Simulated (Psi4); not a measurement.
ClCrO$_{2}$, charge +1, singlet, geometry from GFN2-xTB (such geometries of metal compounds can be far from the true shape) (the multiplicity is a formal guess), with bond 2-1 at 2.0 times its length.

Here is a job for Psi4.
```
memory 2 GB

molecule {
1 1
  Cr    0.30551309   -0.01734383    0.39439997
  O     2.69243309   -1.35963647   -1.04392879
  O    -0.54284806   -0.99267836    1.24350979
  Cl   -0.88125379    0.81562353   -0.98915073
}

set basis def2-svp

energy('scf')
print_variables()
```

Problem. What does this run give for the total energy, number of basis functions, nuclear repulsion energy?

Solution. 
The total energy is -1651.4349 Eh and the number of basis functions is 77. The nuclear repulsion energy is 256.8599 Eh. The total energy is that of a restricted (closed-shell) Hartree–Fock state, which describes a bond stretched this far poorly. An unrestricted or higher-spin state may lie lower, and none was tried here.
